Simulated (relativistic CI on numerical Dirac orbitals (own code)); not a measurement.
Forbidden transitions in Ts XLVII

Computed by Dirac-Coulomb-Breit CI, separate exchange-only KLI orbitals for each configuration, a model potential for QED, unscaled Slater integrals (own radial code, finite nucleus).

CI space (outside the closed core [Kr] 4d10 4f14): 5s²5p⁶5d³, 5s²5p⁶5d²5f, 5s²5p⁵5d⁴, 5s²5p⁶5d²5g, 5s²5p⁶5d²6s, 5s²5p⁵5d³5f, 5s5p⁶5d⁴, 5s²5p⁶5d5f6s, 5s²5p⁵5d³5g, 5s²5p⁶5d²6p, 5s²5p⁶5d5f5g, 5s5p⁶5d³5f, 5s²5p⁶5d²6d, 5s5p⁶5d³5g, 5s²5p⁶5d²7s, 5s²5p⁶5d²6g, 5s5p⁶5d³6s, 5s²5p⁶5d²8s, 5s²5p⁶5d5f², 5s²5p⁶5f³, 5s²5p⁶5f²5g, 5s²5p⁶5f²6s, 5s²5p⁵5d5f³, 5s²5p⁶5d6s², 5s²5p⁶5f6s², 5s²5p⁶5g6s², 5s²5p⁵5d5f6s², 5s5p⁶5d²6s², 5s5p⁶5d5f6s², 5s5p⁶5d5g6s², 5s5p⁵5d²5f6s². Double excitations out of closed p, d and f shells are left out; levels of such configurations are missing from the list, as are those of other unlisted configurations, and high levels can miss mixing partners. These lack a partner that the ground configuration has and come out too high: 5s²5p⁵5d³5g, 5s²5p⁶5d²6p, 5s5p⁶5d³5f, 5s²5p⁶5d²6d, 5s5p⁶5d³5g.

```csv
λ vac (nm),Lower,Upper,Type,A (s⁻¹),E lower (eV),E upper (eV)
3.1708,5s²5p⁶5d³ ²D3/2 [1],5s²5p⁶5d²6s ⁴P1/2 [185],E2,3.11e+08,0.000,391.021
3.2133,5s²5p⁶5d³ ⁴F5/2 [2],5s²5p⁶5d²6s ⁴F5/2 [219],E2,5.36e+07,49.632,435.480
3.2197,5s²5p⁶5d³ ⁴F5/2 [2],5s²5p⁶5d²6s ⁴F7/2 [218],E2,2.31e+08,49.632,434.716
3.2290,5s²5p⁶5d³ ⁴P3/2 [3],5s²5p⁶5d²6s ⁴F5/2 [219],E2,5.00e+07,51.509,435.480
3.2323,5s²5p⁶5d³ ²D3/2 [1],5s²5p⁶5d²6s ²F5/2 [182],E2,3.76e+08,0.000,383.577
3.2354,5s²5p⁶5d³ ⁴P3/2 [3],5s²5p⁶5d²6s ⁴F7/2 [218],E2,9.43e+07,51.509,434.716
3.2441,5s²5p⁶5d³ ²D3/2 [1],5s²5p⁶5d²6s ⁴F3/2 [181],E2,1.27e+08,0.000,382.184
3.2456,5s²5p⁶5d³ ²H9/2 [4],5s²5p⁶5d²6s ⁴F5/2 [219],E2,1.97e+08,53.473,435.480
3.2521,5s²5p⁶5d³ ²H9/2 [4],5s²5p⁶5d²6s ⁴F7/2 [218],E2,4.34e+07,53.473,434.716
3.2538,5s²5p⁶5d³ ²G7/2 [6],5s²5p⁶5d²6s ⁴F7/2 [218],E2,6.26e+07,53.667,434.716
3.6318,5s²5p⁶5d³ ⁴F5/2 [2],5s²5p⁶5d²6s ⁴P1/2 [185],E2,6.72e+07,49.632,391.021
3.7127,5s²5p⁶5d³ ⁴F5/2 [2],5s²5p⁶5d²6s ²F5/2 [182],E2,5.94e+07,49.632,383.577
3.7240,5s²5p⁶5d³ ⁴F7/2 [8],5s²5p⁶5d²6s ⁴F5/2 [219],E2,2.23e+08,102.549,435.480
3.7283,5s²5p⁶5d³ ⁴F5/2 [2],5s²5p⁶5d²6s ⁴F3/2 [181],E2,1.50e+08,49.632,382.184
3.7326,5s²5p⁶5d³ ⁴F7/2 [8],5s²5p⁶5d²6s ⁴F7/2 [218],E2,9.94e+07,102.549,434.716
3.7494,5s²5p⁶5d³ ⁴P3/2 [3],5s²5p⁶5d²6s ⁴F3/2 [181],E2,1.37e+08,51.509,382.184
3.7556,5s²5p⁶5d³ ⁴F9/2 [9],5s²5p⁶5d²6s ⁴F7/2 [218],E2,1.32e+08,104.583,434.716
3.7559,5s²5p⁶5d³ ²H9/2 [4],5s²5p⁶5d²6s ²F5/2 [182],E2,2.70e+08,53.473,383.577
3.7581,5s²5p⁶5d³ ²G7/2 [6],5s²5p⁶5d²6s ²F5/2 [182],E2,1.41e+08,53.667,383.577
3.7643,5s²5p⁶5d³ ⁴P3/2 [10],5s²5p⁶5d²6s ⁴F5/2 [219],E2,1.10e+08,106.113,435.480
3.7735,5s²5p⁶5d³ ⁴P1/2 [5],5s²5p⁶5d²6s ⁴F3/2 [181],E2,7.39e+07,53.618,382.184
3.7738,5s²5p⁶5d³ ²D5/2 [7],5s²5p⁶5d²6s ⁴P1/2 [185],E2,4.21e+08,62.481,391.021
3.7741,5s²5p⁶5d³ ²G7/2 [6],5s²5p⁶5d²6s ⁴F3/2 [181],E2,1.06e+08,53.667,382.184
3.7764,5s²5p⁶5d³ ⁴P5/2 [11],5s²5p⁶5d²6s ⁴F5/2 [219],E2,4.99e+07,107.164,435.480
3.7770,5s²5p⁶5d³ ²P1/2 [12],5s²5p⁶5d²6s ⁴F5/2 [219],E2,3.54e+07,107.217,435.480
3.7949,5s²5p⁶5d³ ²H11/2 [13],5s²5p⁶5d²6s ⁴F7/2 [218],E2,5.74e+07,108.008,434.716
22.528,5s²5p⁶5d³ ⁴F7/2 [8],5s²5p⁶5d³ ²G9/2 [17],M1,1.43e+06,102.549,157.584
23.430,5s²5p⁶5d³ ⁴F5/2 [2],5s²5p⁶5d³ ⁴F7/2 [8],M1,1.86e+06,49.632,102.549
24.258,5s²5p⁶5d³ ²H9/2 [4],5s²5p⁶5d³ ⁴F9/2 [9],M1,8.68e+05,53.473,104.583
24.981,5s²5p⁶5d³ ²D3/2 [1],5s²5p⁶5d³ ⁴F5/2 [2],M1,1.37e+06,0.000,49.632
```

Terms are leading LS components. Brackets give the number of a level in order of energy, since labels repeat. The list gives strong lines, with weight on those to low levels, among the lowest 400 of 8106 levels, so that lines to higher ones, which can be the strongest, are missing. Levels whose partners in the same complex of configurations lie outside the list can be far off, and so can their lines. Rates are taken at the computed energies, electric ones in the length gauge.

At this charge energies of transitions that change n are usually good to better than 1 %, and those within a shell (Δn = 0) to a few per cent.

LS names give the leading component of a level, which can be under half, so a name can repeat, a term be missing and a line seem to break the LS rules.

Run time: the run behind this took 7.5 s of wall time on one thread of Intel Xeon 6975P-C (Granite Rapids). The host was shared with other jobs.
